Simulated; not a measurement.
C2H7BOSe at its PBE0-D4/def2-TZVP geometry, where that method's forces vanish. Charge 0, multiplicity 1. The bonds changed during the relaxation, so this is another structure than the one it started from.

```xyz
12

B     0.9267    0.3800   -1.5930
C     0.0741   -0.2330   -0.4632
Se   -0.0830    1.9442   -0.4665
O     0.6114   -0.6961    0.6671
C    -0.2880   -0.8912    1.7424
H     0.4856    0.3656   -2.7037
H     2.0969    0.5178   -1.3875
H    -0.9665   -0.5306   -0.6185
H    -1.3288    1.9737   -1.2443
H     0.2619   -1.4018    2.5307
H    -0.6503    0.0759    2.1060
H    -1.1399   -1.5044    1.4304
```

**Question.** What forces (eV/Å) does PBE-D4/def2-TZVPP give on these atoms in the Gaussian-basis code of the program? (Estimate.)

**Answer.** Computed: 
```
B1   0.026  0.054 -0.061
C2  -0.080 -0.049 -0.341
Se3  0.214  0.316  0.144
O4   0.573 -0.144  0.088
C5  -0.170 -0.081  0.241
H6  -0.026 -0.014 -0.120
H7   0.125  0.024  0.016
H8  -0.250 -0.079 -0.028
H9  -0.237  0.000 -0.146
H10  0.107 -0.107  0.177
H11 -0.085  0.205  0.084
H12 -0.197 -0.125 -0.053
```

Wall times of runs on this molecule (12 atoms): PBE-D4/def2-TZVPP single point, 1.3 s; PBE0-D4/def2-TZVPP single point, 1.5 s; PBE0-D4/def2-TZVP relaxation, 16 s; PBE0-D4/def2-TZVP vibrational analysis, 90 s. They ran on 4 threads of AMD EPYC 9R45. The hosts were shared, and the program was a development build.
